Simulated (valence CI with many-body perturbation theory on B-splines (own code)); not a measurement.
# Run record, Cm24+

Calculated by configuration interaction combined with many-body perturbation theory (CI+MBPT): four valence electrons over a frozen Dirac-Fock core [Xe] 4f14, a basis of 6 s, 6 p, 5 d, 5 f, 1 g functions for each j, with the one-electron correlation potential Σ1 (screened to all orders), the two-electron term Σ2, the three-electron term Σ3, Breit, model QED; selected single and double excitations, second order for the rest, scaled by the run's own slope (own B-spline code, finite nucleus).

Command, and the settings that its task file holds:

```sh
python run_cv.py task.json out
```

```
atom Cm  Z=96  mass_number=247  rms_radius_fm=5.8153
core [Xe] 4f14
valence 5d4
avg = 1
basis = S
breit = 1
cap = 10000
capref = 1200
cscale = 1
de = 0.0
dress = 0
eps = 2e-08
extrap = 1
h = 0.27
hh = 1
l2 = 3
lcore = 6
maxit = 60
n2 = 5
natural = 1
nlev = 20
nno = [3, 3, 3, 3, 1]
nroot = 26
nsp = [3, 3, 2, 2, 0]
pt2 = 1
qed = 1
rpa = 1
s1 = 1
s2 = -1
s3 = 1
screen = 1
tol = 2e-05
whole = 1
```

It took 100 s on 1 thread of Intel(R) Xeon(R) Platinum 8259CL CPU @ 2.50GHz (Skylake/Cascade Lake) (shared host).

Log. The first blocks belong to the next ion, which gives the ionisation energy. Fields: 2J, parity (1 odd), roots, reference size, generating configurations, candidates as configurations/state functions, variational space P, stored matrix elements, Davidson steps; e2 is the range of second-order energies in hartree. The first line gives the box (bohr), its intervals, the orbitals and the steps of their self-consistent field. Window is the range of levels sought, series limit the energy at which the first omitted orbital would enter, core excitation an estimate of the first excitation out of the core, left out the lowest levels not solved, and shifts from estimates the range by which levels moved from their first estimate, all in cm⁻¹.

```
rmax 7.5 intervals 60 orbitals 40 references ['5d4', '5d3 6s', '5d3 5f', '5d3 6p'] scf 5 t 3.1
2J=3 par=0 roots 2 ref 38 generators 5 cand 1444/3520 P 427/998 nnz 0 it 0
2J=3 par=0 roots 2 ref 38 generators 8 cand 1375/3310 P 762/1866 nnz 0 it 5
   second order: generators 17 cand 2259/5201 e2 -0.00001 -0.00001
reference levels 556, estimated 33, window 329227 1/cm; series limit 2293410, core excitation 882772
2J=0 par=0 roots 4 ref 17 generators 10 cand 2725/6291 P 1128/2231 nnz 0 it 5
2J=0 par=0 roots 4 ref 17 generators 16 cand 4613/10702 P 1742/3906 nnz 1.7e+06 it 5
   second order: generators 37 cand 8967/20640 e2 -0.00004 -0.00001
2J=2 par=0 roots 4 ref 36 generators 9 cand 3163/18965 P 721/3546 nnz 2.8e+06 it 5
2J=2 par=0 roots 4 ref 36 generators 11 cand 3592/21559 P 1420/8134 nnz 9.2e+06 it 8
   second order: generators 35 cand 8621/53960 e2 -0.00005 -0.00003
2J=8 par=0 roots 6 ref 42 generators 10 cand 3324/32435 P 490/3537 nnz 2.9e+06 it 5
2J=8 par=0 roots 6 ref 42 generators 15 cand 4544/47869 P 1289/9993 nnz 1.5e+07 it 7
   second order: generators 36 cand 9048/95963 e2 -0.00009 -0.00004
2J=4 par=0 roots 6 ref 51 generators 11 cand 3349/29079 P 528/3558 nnz 2.9e+06 it 5
2J=4 par=0 roots 6 ref 51 generators 14 cand 4545/40437 P 1359/9980 nnz 1.5e+07 it 7
   second order: generators 41 cand 9519/84833 e2 -0.00009 -0.00004
2J=6 par=0 roots 5 ref 49 generators 9 cand 3347/33160 P 456/3550 nnz 3.1e+06 it 5
2J=6 par=0 roots 5 ref 49 generators 14 cand 4573/47492 P 1212/9998 nnz 1.6e+07 it 8
   second order: generators 34 cand 8898/95066 e2 -0.00007 -0.00006
2J=10 par=0 roots 2 ref 25 generators 5 cand 2822/25603 P 512/3513 nnz 3.2e+06 it 4
2J=10 par=0 roots 2 ref 25 generators 10 cand 3737/34731 P 955/6847 nnz 8.5e+06 it 5
   second order: generators 23 cand 8392/80246 e2 -0.00006 -0.00006
2J=12 par=0 roots 2 ref 14 generators 5 cand 2510/19080 P 727/3419 nnz 2.8e+06 it 4
2J=12 par=0 roots 2 ref 14 generators 11 cand 3962/32449 P 1003/5518 nnz 5.2e+06 it 5
   second order: generators 21 cand 6769/54816 e2 -0.00005 -0.00005
left out: unestimated 522361, estimated 388851, shifts from estimates -90 to 14
operators 10.6
```

The Davidson iterations converged. The settings are bad on purpose, so the numbers may not be properties of the ion.

No measured levels were compared; by estimate terms of the open shell hold to 2 to 4 % of their energy, and close levels can change places. Only levels of the ground parity were solved; by the run's estimate the other parity begins above the list, which can be wrong where configurations are misplaced.

```
Valence energy                            : -103.8082 hartree
Ionisation energy                         : 655.79 eV (NIST: 657 ± 4 eV (theoretical))
Reference configurations for the orbitals : 5d4, 5d3 6s, 5d3 5f, 5d3 6p
Radial orbitals                           : 40
Box radius                                : 7.538 bohr
Largest variational space                 : 9998
Lowest levels                             : (5d3/2^4) J=0 0.0, (5d3/2^3 5d5/2) J=1 94435, (5d3/2^3 5d5/2) J=4 123660, (5d3/2^3 5d5/2) J=2 123940, (5d3/2^3 5d5/2) J=3 132190, (5d3/2^2 5d5/2^2) J=0 [a] 205660, (5d3/2^2 5d5/2^2) J=2 [a] 209300, (5d3/2^2 5d5/2^2) J=4 [a] 216310, (5d3/2^2 5d5/2^2) J=3 [a] 218240, (5d3/2^2 5d5/2^2) J=5 231150, (5d3/2^2 5d5/2^2) J=1 233110, (5d3/2^2 5d5/2^2) J=6 240400, (5d3/2^2 5d5/2^2) J=3 [b] 243670, (5d3/2^2 5d5/2^2) J=2 [b] 246110 cm⁻¹
```

Levels are named by their leading jj configuration (3d3/2^4 stands for four electrons in 3d with j = 3/2), which in mixed levels can hold well under half, so a name can repeat and another be missing. Letters in brackets count levels of one name in rising energy.
